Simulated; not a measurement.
All values below come from an electronic-structure code with PBE0-D3(BJ)/def2-TZVP. No frequencies were computed at this level; a stability line speaks of the orbitals, not of the geometry.

Input:
```yaml
crystal:
  periodic: [false, false, false]
  atoms:
    - { symbol: Al, position_ang: [2.355686, 0.520214, 0.021198] }
    - { symbol: Si, position_ang: [0.331876, -0.14971, -1.050351] }
    - { symbol: Si, position_ang: [-1.857352, -0.433346, -0.357574] }
    - { symbol: H, position_ang: [3.447046, -0.376956, 0.725287] }
    - { symbol: H, position_ang: [2.923781, 1.972636, 0.269133] }
    - { symbol: H, position_ang: [-2.003023, -0.672337, 1.087823] }
    - { symbol: H, position_ang: [-2.719318, 0.72364, -0.649959] }
    - { symbol: H, position_ang: [-2.478698, -1.584142, -1.030741] }
basis:
  gaussian: { orbitals: def2-tzvp }
hamiltonian:
  xc: pbe0
  dispersion: d3bj
relax:
  max_steps: 150
magnetization:
  spin_polarized: true
  initial_magnetization: 2
```

Output:

```
[...]
reference -22421.88991896 eV, -823.9892564188 hartree; 24, 22 occupied and 117, 119 virtual orbitals, 1035 factors
relax step   7: F+E_penalty+E_count = -22422.04660330 eV  Δ(F+E_penalty+E_count) = -1.151e-2 eV  max|allowed force component| = 1.414e-1 eV/Å  Δτ_max = 0.0685 Å  (29 SCF iters, accepted)
these checks for a lower state are left out or cut short: starts, cluster_reference, orbital_swaps, neighbouring_geometries, increment
1035 factors; their error is unknown
mean field -22421.92485584 eV, -823.9905403257 hartree, gradient 1.4e-5 eV, S^2 2.009530; 0 other end points of the search recorded, 0 dependent functions left out
reference -22421.92489527 eV, -823.9905417745 hartree; 24, 22 occupied and 117, 119 virtual orbitals, 1035 factors
relax step   8: F+E_penalty+E_count = -22422.08161980 eV  Δ(F+E_penalty+E_count) = -3.502e-2 eV  max|allowed force component| = 1.231e-1 eV/Å  Δτ_max = 0.1953 Å  (30 SCF iters, accepted)
these checks for a lower state are left out or cut short: starts, cluster_reference, orbital_swaps, neighbouring_geometries, increment
1035 factors; their error is unknown
mean field evaluation 64: about -22421.9414 eV, gradient 1.4e-1 eV
mean field -22421.94191255 eV, -823.9911671479 hartree, gradient 2.1e-5 eV, S^2 2.008655; 0 other end points of the search recorded, 0 dependent functions left out
reference -22421.94195183 eV, -823.9911685915 hartree; 24, 22 occupied and 117, 119 virtual orbitals, 1035 factors
relax step   9: F+E_penalty+E_count = -22422.09940786 eV  Δ(F+E_penalty+E_count) = -1.779e-2 eV  max|allowed force component| = 1.991e-1 eV/Å  Δτ_max = 0.1957 Å  (31 SCF iters, accepted)
these checks for a lower state are left out or cut short: starts, cluster_reference, orbital_swaps, neighbouring_geometries, increment
1035 factors; their error is unknown
mean field -22421.93601969 eV, -823.9909505896 hartree, gradient 1.8e-5 eV, S^2 2.009026; 0 other end points of the search recorded, 0 dependent functions left out
reference -22421.93605888 eV, -823.9909520297 hartree; 24, 22 occupied and 117, 119 virtual orbitals, 1035 factors
relax step  10: F+E_penalty+E_count = -22422.09368533 eV  Δ(F+E_penalty+E_count) = +5.723e-3 eV  max|allowed force component| = 4.201e-1 eV/Å  Δτ_max = 0.1931 Å  (30 SCF iters, rejected (line search))
these checks for a lower state are left out or cut short: starts, cluster_reference, orbital_swaps, neighbouring_geometries, increment
1035 factors; their error is unknown
mean field -22421.95720595 eV, -823.9917291702 hartree, gradient 1.9e-5 eV, S^2 2.008645; 0 other end points of the search recorded, 0 dependent functions left out
reference -22421.95724508 eV, -823.9917306081 hartree; 24, 22 occupied and 117, 119 virtual orbitals, 1035 factors
relax step  11: F+E_penalty+E_count = -22422.11552580 eV  Δ(F+E_penalty+E_count) = -1.612e-2 eV  max|allowed force component| = 1.208e-1 eV/Å  Δτ_max = 0.0964 Å  (31 SCF iters, accepted)
these checks for a lower state are left out or cut short: starts, cluster_reference, orbital_swaps, neighbouring_geometries, increment
1035 factors; their error is unknown
mean field -22421.96328666 eV, -823.9919526323 hartree, gradient 1.5e-5 eV, S^2 2.008576; 0 other end points of the search recorded, 0 dependent functions left out
reference -22421.96332581 eV, -823.9919540709 hartree; 24, 22 occupied and 117, 119 virtual orbitals, 1035 factors
relax step  12: F+E_penalty+E_count = -22422.12242128 eV  Δ(F+E_penalty+E_count) = -6.895e-3 eV  max|allowed force component| = 3.006e-2 eV/Å  Δτ_max = 0.0994 Å  (31 SCF iters, accepted)
these checks for a lower state are left out or cut short: starts, cluster_reference, orbital_swaps, neighbouring_geometries, increment
1035 factors; their error is unknown
mean field -22421.96414066 eV, -823.9919840162 hartree, gradient 6.9e-5 eV, S^2 2.008463; 0 other end points of the search recorded, 0 dependent functions left out
reference -22421.96417984 eV, -823.9919854560 hartree; 24, 22 occupied and 117, 119 virtual orbitals, 1035 factors
relax step  13: F+E_penalty+E_count = -22422.12398248 eV  Δ(F+E_penalty+E_count) = -1.561e-3 eV  max|allowed force component| = 2.393e-2 eV/Å  Δτ_max = 0.0841 Å  (28 SCF iters, accepted)
these checks for a lower state are left out or cut short: starts, cluster_reference, orbital_swaps, neighbouring_geometries, increment
1035 factors; their error is unknown
mean field evaluation 96: about -22421.8878 eV, gradient 4.6e-3 eV
mean field -22421.96470006 eV, -823.9920045736 hartree, gradient 4.9e-5 eV, S^2 2.008488; 0 other end points of the search recorded, 0 dependent functions left out
reference -22421.96473925 eV, -823.9920060137 hartree; 24, 22 occupied and 117, 119 virtual orbitals, 1035 factors
relax step  14: F+E_penalty+E_count = -22422.12456577 eV  Δ(F+E_penalty+E_count) = -5.833e-4 eV  max|allowed force component| = 2.747e-3 eV/Å  Δτ_max = 0.0250 Å  (28 SCF iters, accepted)
these checks for a lower state are left out or cut short: starts, cluster_reference, orbital_swaps, neighbouring_geometries, increment
1035 factors; their error is unknown
mean field -22421.96470769 eV, -823.9920048541 hartree, gradient 4.4e-5 eV, S^2 2.008479; 0 other end points of the search recorded, 0 dependent functions left out
reference -22421.96474689 eV, -823.9920062946 hartree; 24, 22 occupied and 117, 119 virtual orbitals, 1035 factors
relax step  15: F+E_penalty+E_count = -22422.12468005 eV  Δ(F+E_penalty+E_count) = -1.143e-4 eV  max|allowed force component| = 7.077e-3 eV/Å  Δτ_max = 0.0216 Å  (29 SCF iters, accepted)
these checks for a lower state are left out or cut short: starts, cluster_reference, orbital_swaps, neighbouring_geometries, increment
1035 factors; their error is unknown
mean field -22421.96476142 eV, -823.9920068285 hartree, gradient 4.4e-5 eV, S^2 2.008472; 0 other end points of the search recorded, 0 dependent functions left out
reference -22421.96480064 eV, -823.9920082699 hartree; 24, 22 occupied and 117, 119 virtual orbitals, 1035 factors
relax step  16: F+E_penalty+E_count = -22422.12480758 eV  Δ(F+E_penalty+E_count) = -1.275e-4 eV  max|allowed force component| = 1.457e-2 eV/Å  Δτ_max = 0.0297 Å  (29 SCF iters, accepted)
these checks for a lower state are left out or cut short: starts, cluster_reference, orbital_swaps, neighbouring_geometries, increment
1035 factors; their error is unknown
mean field -22421.96479214 eV, -823.9920079576 hartree, gradient 5.9e-5 eV, S^2 2.008457; 0 other end points of the search recorded, 0 dependent functions left out
reference -22421.96483142 eV, -823.9920094011 hartree; 24, 22 occupied and 117, 119 virtual orbitals, 1035 factors
relax step  17: F+E_penalty+E_count = -22422.12492273 eV  Δ(F+E_penalty+E_count) = -1.151e-4 eV  max|allowed force component| = 4.230e-2 eV/Å  Δτ_max = 0.0667 Å  (28 SCF iters, accepted)
these checks for a lower state are left out or cut short: starts, cluster_reference, orbital_swaps, neighbouring_geometries, increment
1035 factors; their error is unknown
mean field -22421.96485220 eV, -823.9920101646 hartree, gradient 4.2e-5 eV, S^2 2.008456; 0 other end points of the search recorded, 0 dependent functions left out
reference -22421.96489150 eV, -823.9920116090 hartree; 24, 22 occupied and 117, 119 virtual orbitals, 1035 factors
relax step  18: F+E_penalty+E_count = -22422.12498140 eV  Δ(F+E_penalty+E_count) = -5.867e-5 eV  max|allowed force component| = 4.136e-2 eV/Å  Δτ_max = 0.0149 Å  (29 SCF iters, accepted)
these checks for a lower state are left out or cut short: starts, cluster_reference, orbital_swaps, neighbouring_geometries, increment
1035 factors; their error is unknown
mean field -22421.96516517 eV, -823.9920216662 hartree, gradient 2.7e-5 eV, S^2 2.008474; 0 other end points of the search recorded, 0 dependent functions left out
reference -22421.96520447 eV, -823.9920231104 hartree; 24, 22 occupied and 117, 119 virtual orbitals, 1035 factors
relax step  19: F+E_penalty+E_count = -22422.12523312 eV  Δ(F+E_penalty+E_count) = -2.517e-4 eV  max|allowed force component| = 2.759e-2 eV/Å  Δτ_max = 0.0065 Å  (26 SCF iters, accepted)
these checks for a lower state are left out or cut short: starts, cluster_reference, orbital_swaps, neighbouring_geometries, increment
1035 factors; their error is unknown
mean field evaluation 128: about -22421.9654 eV, gradient 7.2e-2 eV
mean field -22421.96541147 eV, -823.9920307174 hartree, gradient 4.1e-5 eV, S^2 2.008474; 0 other end points of the search recorded, 0 dependent functions left out
reference -22421.96545078 eV, -823.9920321623 hartree; 24, 22 occupied and 117, 119 virtual orbitals, 1035 factors
relax step  20: F+E_penalty+E_count = -22422.12548674 eV  Δ(F+E_penalty+E_count) = -2.536e-4 eV  max|allowed force component| = 1.855e-3 eV/Å  Δτ_max = 0.0196 Å  (29 SCF iters, accepted)
these checks for a lower state are left out or cut short: starts, cluster_reference, orbital_swaps, neighbouring_geometries, increment
1035 factors; their error is unknown
mean field -22421.96576063 eV, -823.9920435490 hartree, gradient 6.0e-5 eV, S^2 2.008486; 0 other end points of the search recorded, 0 dependent functions left out
reference -22421.96579998 eV, -823.9920449951 hartree; 24, 22 occupied and 117, 119 virtual orbitals, 1035 factors
relax step  21: F+E_penalty+E_count = -22422.12581976 eV  Δ(F+E_penalty+E_count) = -3.330e-4 eV  max|allowed force component| = 1.157e-2 eV/Å  Δτ_max = 0.0699 Å  (28 SCF iters, accepted)
these checks for a lower state are left out or cut short: starts, cluster_reference, orbital_swaps, neighbouring_geometries, increment
1035 factors; their error is unknown
mean field -22421.96466278 eV, -823.9920032035 hartree, gradient 1.0e-5 eV, S^2 2.008480; 0 other end points of the search recorded, 0 dependent functions left out
reference -22421.96470211 eV, -823.9920046492 hartree; 24, 22 occupied and 117, 119 virtual orbitals, 1035 factors
relax step  22: F+E_penalty+E_count = -22422.12457282 eV  Δ(F+E_penalty+E_count) = +1.247e-3 eV  max|allowed force component| = 1.182e-1 eV/Å  Δτ_max = 0.1601 Å  (30 SCF iters, rejected (line search))
these checks for a lower state are left out or cut short: starts, cluster_reference, orbital_swaps, neighbouring_geometries, increment
1035 factors; their error is unknown
mean field -22421.96608525 eV, -823.9920554785 hartree, gradient 6.9e-5 eV, S^2 2.008491; 0 other end points of the search recorded, 0 dependent functions left out
reference -22421.96612460 eV, -823.9920569247 hartree; 24, 22 occupied and 117, 119 virtual orbitals, 1035 factors
relax step  23: F+E_penalty+E_count = -22422.12605237 eV  Δ(F+E_penalty+E_count) = -2.326e-4 eV  max|allowed force component| = 3.711e-2 eV/Å  Δτ_max = 0.0740 Å  (28 SCF iters, accepted)
these checks for a lower state are left out or cut short: starts, cluster_reference, orbital_swaps, neighbouring_geometries, increment
1035 factors; their error is unknown
mean field -22421.96617904 eV, -823.9920589251 hartree, gradient 5.7e-5 eV, S^2 2.008511; 0 other end points of the search recorded, 0 dependent functions left out
reference -22421.96621838 eV, -823.9920603709 hartree; 24, 22 occupied and 117, 119 virtual orbitals, 1035 factors
relax step  24: F+E_penalty+E_count = -22422.12608676 eV  Δ(F+E_penalty+E_count) = -3.438e-5 eV  max|allowed force component| = 4.428e-2 eV/Å  Δτ_max = 0.0626 Å  (28 SCF iters, accepted)
these checks for a lower state are left out or cut short: starts, cluster_reference, orbital_swaps, neighbouring_geometries, increment
1035 factors; their error is unknown
mean field -22421.96624143 eV, -823.9920612181 hartree, gradient 2.3e-5 eV, S^2 2.008480; 0 other end points of the search recorded, 0 dependent functions left out
reference -22421.96628078 eV, -823.9920626639 hartree; 24, 22 occupied and 117, 119 virtual orbitals, 1035 factors
relax step  25: F+E_penalty+E_count = -22422.12623496 eV  Δ(F+E_penalty+E_count) = -1.482e-4 eV  max|allowed force component| = 3.006e-2 eV/Å  Δτ_max = 0.0070 Å  (27 SCF iters, accepted)
these checks for a lower state are left out or cut short: starts, cluster_reference, orbital_swaps, neighbouring_geometries, increment
1035 factors; their error is unknown
mean field evaluation 160: about -22421.9661 eV, gradient 1.7e-1 eV
mean field -22421.96632290 eV, -823.9920642118 hartree, gradient 2.2e-5 eV, S^2 2.008490; 0 other end points of the search recorded, 0 dependent functions left out
reference -22421.96636223 eV, -823.9920656572 hartree; 24, 22 occupied and 117, 119 virtual orbitals, 1035 factors
relax step  26: F+E_penalty+E_count = -22422.12634945 eV  Δ(F+E_penalty+E_count) = -1.145e-4 eV  max|allowed force component| = 1.879e-3 eV/Å  Δτ_max = 0.0107 Å  (25 SCF iters, accepted)
1035 factors; their error is unknown
mean field -22421.96632290 eV, -823.9920642118 hartree, gradient 2.2e-5 eV, S^2 2.008490; 1 other end points of the search recorded, 0 dependent functions left out
reference -22421.96636223 eV, -823.9920656572 hartree; 24, 22 occupied and 117, 119 virtual orbitals, 1035 factors
Total energy: -22422.12638878 eV, -823.9979465245 hartree
Atom 0 at     2.355834     0.473566     0.043470 Å, force     0.000074    -0.000181     0.000135 eV/Å
Atom 1 at     0.448299    -0.964915    -0.020624 Å, force     0.001692    -0.000385     0.000320 eV/Å
Atom 2 at    -1.808753    -0.430707    -0.246415 Å, force    -0.001879    -0.000014    -0.000008 eV/Å
Atom 3 at     3.792446    -0.173303     0.205217 Å, force     0.000032     0.000560     0.000349 eV/Å
Atom 4 at     2.143027     2.042129    -0.077187 Å, force    -0.000823    -0.000760    -0.000828 eV/Å
Atom 5 at    -2.554310    -0.803551     0.986327 Å, force     0.000059    -0.000275    -0.000027 eV/Å
Atom 6 at    -1.975655     1.029984    -0.484180 Å, force     0.000852     0.000641     0.000481 eV/Å
Atom 7 at    -2.400891    -1.173203    -1.391792 Å, force    -0.000008     0.000414    -0.000423 eV/Å
Dipole moment:    -0.037519    -0.015730    -0.002148 e Å
```

Cost: very roughly 2.2 core-minutes.
